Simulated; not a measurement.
Problem. Name a neutral molecule of B, C, O and H with size of the dipole moment (B3LYP/def2-TZVPP) between 1.65 and 1.95 D and size of the dipole moment (ωB97M-V/def2-TZVPP) between 1.60 and 1.90 D (PBE0-D4/def2-TZVP geometry).

Solution. `CCBO` (1.82 D, 1.84 D); `BOCC` (1.78 D, 1.78 D); `COBO` (1.82 D, 1.81 D); `BOC(C)C` (1.83 D, 1.83 D); `CC(C)BO` (1.80 D, 1.82 D); `COB(C)O` (1.70 D, 1.70 D). Other molecules can fit too; these were computed, each in one conformer that needn't be the lowest.

B3LYP here is the variant with VWN-RPA as its local correlation; programs differ in this.

Wall times of runs on species here: PBE0-D4/def2-TZVP vibrational analysis (6 runs), 74 s to 4 min each. They ran on 2 to 4 threads of Arm Neoverse V1 (where recorded). Some shared hosts; development build.
